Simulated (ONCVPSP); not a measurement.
# LDA (Perdew-Wang 92) ONCV dataset for Pa, scalar-relativistic all-electron reference.

Input for ONCVPSP 4.0.1:

```
# ATOM AND REFERENCE CONFIGURATION
# atsym  z   nc   nv     iexc    psfile
  Pa 91.00   13    5  -001012      upf
#
#   n    l    f
    1    0    2.00
    2    0    2.00
    2    1    6.00
    3    0    2.00
    3    1    6.00
    3    2   10.00
    4    0    2.00
    4    1    6.00
    4    2   10.00
    4    3   14.00
    5    0    2.00
    5    1    6.00
    5    2   10.00
    5    3    2.00
    6    0    2.00
    6    1    6.00
    6    2    1.00
    7    0    1.75
#
# PSEUDOPOTENTIAL AND OPTIMIZATION
# lmax
    3
#
#   l,   rc,      ep,       ncon, nbas, qcut
    0    2.00    0.00    4    8    6.40
    1    1.85    0.00    4    7    5.30
    2    4.00    0.00    4    9    4.00
    3    1.55    0.00    4    8   10.70
#
# LOCAL POTENTIAL
# lloc, lpopt,  rc(5),   dvloc0
    4    4    1.15    6.00
#
# VANDERBILT-KLEINMAN-BYLANDER PROJECTORs
# l, nproj, debl
    0    2    3.30
    1    2    1.50
    2    2    0.90
    3    2    1.80
#
# MODEL CORE CHARGE
# icmod, fcfact, rcfact
    0    0.00    0.00
#
# LOG DERIVATIVE ANALYSIS
# epsh1, epsh2, depsh
   -3.00    5.00    0.02
#
# OUTPUT GRID
# rlmax, drl
    6.00    0.01
#
# TEST CONFIGURATIONS
# ncnf
    4
# nvcnf
#   n    l    f
    5
    5    3    2.00
    6    0    2.00
    6    1    6.00
    6    2    1.00
    7    0    2.00
#
    5
    5    3    2.00
    6    0    2.00
    6    1    6.00
    6    2    1.00
    7    0    1.00
#
    5
    5    3    2.00
    6    0    2.00
    6    1    6.00
    6    2    1.00
    7    0    0.00
#
    5
    5    3    1.00
    6    0    2.00
    6    1    6.00
    6    2    0.00
    7    0    0.00
#
```

Command:

```bash
oncvpsp.x < Pa.dat > Pa.out
```

The program printed (shortened: citation, most of the input echo, consistency checks and plot data are left out):

```
ONCVPSP  (Optimized Norm-Conservinng Vanderbilt PSeudopotential)
scalar-relativistic version 4.0.1

#   n    l    f        energy (Ha)
    1    0    2.00    -4.1516374E+03
    2    0    2.00    -7.7308159E+02
    2    1    6.00    -6.4451204E+02
    3    0    2.00    -1.9445335E+02
    3    1    6.00    -1.5868517E+02
    3    2   10.00    -1.2718324E+02
    4    0    2.00    -4.9179978E+01
    4    1    6.00    -3.7494998E+01
    4    2   10.00    -2.5583574E+01
    4    3   14.00    -1.2883247E+01
    5    0    2.00    -1.0882879E+01
    5    1    6.00    -7.2864444E+00
    5    2   10.00    -3.4743427E+00
    5    3    2.00    -1.4311565E-01
    6    0    2.00    -1.7387902E+00
    6    1    6.00    -8.7954342E-01
    6    2    1.00    -1.3965015E-01
    7    0    1.75    -2.0311714E-01

Reference configufation results
  iterations    25
  all-electron total energy (Ha)   -2.71922138D+04

Begin loop to  construct optimized pseudo wave functions
and semi-local pseudopoentials for all angular momenta

Calculating optimized projector #   1

 for l=   0

    Fraction of norm inside rc  0.854464
    Optimizing pswf for qcut=   6.39 a_B^-1,  ecut=  20.43 Ha
    Residual kinetic energy error=  1.05D-06 Ha
 ERROR pspot:  first pseudo wave function has node,          program will stop
 ERROR pspot: try changing psp parameters for this l
```

The run stopped because the optimised pseudo-wave of the first projector has a node, so the radial equation cannot be inverted for a potential.

The run took about 0.21 s on one core of a shared server CPU.
